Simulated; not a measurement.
C, configuration [He] 2s1.75 2p2.25 (fractional occupations, a model configuration). Method: non-relativistic Kohn-Sham, SOGGA, spin-polarised, spherical densities, point nucleus; open shells are filled with parallel spins first; computed with a radial shooting solver on a logarithmic mesh with Libxc functionals.

Radial electron density D(r) = 4 pi r^2 rho(r):

r (bohr),D(r) (e/bohr),spin D(r)
0.01041,0.1520,0.000886
0.01164,0.1874,0.00109
0.01292,0.2272,0.00132
0.01445,0.2791,0.00163
0.01616,0.3421,0.00199
0.01794,0.4123,0.00240
0.02006,0.5029,0.00293
0.02226,0.6030,0.00352
0.0249,0.7309,0.00427
0.02763,0.8710,0.00509
0.0309,1.048,0.00613
0.03456,1.255,0.00736
0.03835,1.476,0.00867
0.0429,1.750,0.0103
0.0476,2.037,0.0120
0.05324,2.383,0.0141
0.05955,2.765,0.0165
0.06607,3.151,0.0190
0.07391,3.593,0.0219
0.08201,4.019,0.0248
0.09172,4.484,0.0283
0.1026,4.937,0.0320
0.1138,5.327,0.0359
0.1273,5.693,0.0405
0.1413,5.958,0.0455
0.158,6.140,0.0519
0.1754,6.191,0.0593
0.1961,6.104,0.0696
0.2194,5.862,0.0837
0.2434,5.503,0.101
0.2723,4.992,0.127
0.3021,4.431,0.160
0.3379,3.780,0.206
0.378,3.135,0.267
0.4194,2.592,0.339
0.4691,2.115,0.434
0.5205,1.802,0.539
0.5822,1.621,0.669
0.646,1.591,0.803
0.7225,1.680,0.955
0.8082,1.852,1.10
0.8968,2.038,1.22
1.003,2.216,1.32
1.113,2.321,1.37
1.245,2.341,1.37
1.392,2.253,1.32
1.545,2.078,1.22
1.728,1.813,1.08
1.918,1.522,0.918
2.145,1.196,0.736
2.399,0.8865,0.559
2.662,0.6368,0.412
2.977,0.4204,0.281
3.304,0.2705,0.187
3.695,0.1583,0.114
4.1,0.09081,0.0681
4.586,0.04670,0.0368
5.13,0.02220,0.0183
5.692,0.01026,0.00882
6.366,0.004057,0.00362
7.064,0.001551,0.00143
7.901,0.0004892,0.000461

D(r) has 2 maxima, at r = 0.174, 1.21 bohr, and minima at 0.631 bohr, inside which lie 2.16 electrons.

The run behind this took 0.11 s (wall time) on one thread (processor not recorded).
